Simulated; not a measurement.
Trend from Ti4+ to Rf4+: ionisation energy by Delta-SCF between NIST ground configurations, and size. Calculated with a radial shooting solver on a logarithmic mesh with Libxc functionals: Dirac Kohn-Sham, PBEsol, spin-unpolarised, spherical densities, point nucleus; open shells fill j = l - 1/2 first.

species  configuration  configuration of the ion  IE (eV)  NIST (eV)       kind  outermost  <r> outermost (bohr)
Ti4+              [Ar]              [Ne] 3s2 3p5   99.389      99.30       exp.      3p3/2                  1.03
Zr4+              [Kr]         [Ar] 3d10 4s2 4p5   80.276      80.35  semi-emp.      4p3/2                  1.32
Hf4+         [Xe] 4f14                 [Xe] 4f13   68.813      68.37  semi-emp.      5p3/2                  1.33
Rf4+         [Rn] 5f14                 [Rn] 5f13   63.787         64     theory      6p3/2                  1.49

Reference values: NIST Atomic Spectra Database (exp. = measured, semi-emp. = semi-empirical, theory = theoretical value adopted there). Spin polarisation and multiplet splitting are left out, so open shells lie too high by an amount that depends on their filling.

Beside tabulated values, note that spin-unpolarised runs miss the spin-polarisation part of the exchange energy of open shells.

Cost: 8 timed runs behind this took 0.06 to 0.21 s of wall time each (median 0.12 s), on one thread (processor not recorded).
